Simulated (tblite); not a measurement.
Compound: C₇H₈N (doublet state).
Numbering: `[CH2:1]=[C:2][CH2:3][n:4]1[cH:5][cH:6][cH:7][cH:8]1` (hydrogens: H9, H10 on C1; H11, H12 on C3; H13 on C5; H14 on C6; H15 on C7; H16 on C8)

The geometry is computed with GFN2-xTB (gas phase). This method treats the open shell by occupation alone, without spin polarisation.

Q: What internal coordinates does the optimisation give?

A: 
```tsv
bond	length (pm)	order
C1=C2	129.3	double
C2–C3	146.6	single
C3–N4	144.7	single
N4–C5, N4–C8	136.0	aromatic
C5–C6, C7–C8	136.7	aromatic
C6–C7	141.1	aromatic
C1–H9	108.0	single
C1–H10	109.3	single
C3–H11, C3–H12	109.6	single
C5–H13, C8–H16	107.3	single
C6–H14, C7–H15	107.2	single
```

Bonds in one row agree within 1 pm and their mean is given. Orders are formal, as drawn. A selection of angles:
```tsv
angle	degrees
C2–C1–H9	121.9
C2–C1–H10	124.1
H9–C1–H10	114.0
C1–C2–C3	140.6
C2–C3–N4	111.0
C2–C3–H11	109.8
N4–C3–H11	108.9
H11–C3–H12	108.3
C3–N4–C5	125.3
C5–N4–C8	108.8
N4–C5–C6	108.6
N4–C5–H13	121.0
C6–C5–H13	130.3
C5–C6–C7	107.0
C5–C6–H14	126.4
C7–C6–H14	126.6
```

Torsions: C1–C2–C3–N4 0° (synperiplanar); C2–C3–N4–C5 -85° (synclinal).

C5 (carbon bonded to C, N and H) is planar (angles 130.3°, 121.0° and 108.6°, sum 360.0°, 0.01 Å off the plane of its three neighbours). The 5-membered ring N4–C5–C6–C7–C8 has internal angles of 107.0° to 108.8° (sum 540°, against 540° for a flat polygon); it is planar, 0.01 Å rms from its mean plane, widest ring torsion 2°. The C–C distances run from 1.293 Å (C1=C2, drawn double) to 1.466 Å (C2–C3, drawn single), a spread of 0.173 Å. C6 (carbon bonded to 2 C and H) is planar (angles 126.6°, 126.4° and 107.0°, sum 360.0°, 0.00 Å off the plane of its three neighbours). C1 (carbon bonded to C and 2 H) is planar (angles 124.1°, 121.9° and 114.0°, sum 360.0°, 0.00 Å off the plane of its three neighbours). The 3 C–N bonds span 1.360 Å (N4–C5, aromatic) to 1.447 Å (C3–N4, drawn single), a spread of 0.087 Å. N4 (nitrogen bonded to 3 C) is planar (angles 125.3°, 125.3° and 108.8°, sum 359.4°, 0.06 Å off the plane of its three neighbours).

Point group: Cs (every atom within 0.08 Å of its image). Its GFN2-xTB frequencies are all real (lowest 28 cm⁻¹).

Time: 0.36 s of wall time. Hardware: an AMD EPYC 7B13 with one thread (shared host). These figures are those of the optimisation.

One conformer stands for the species.
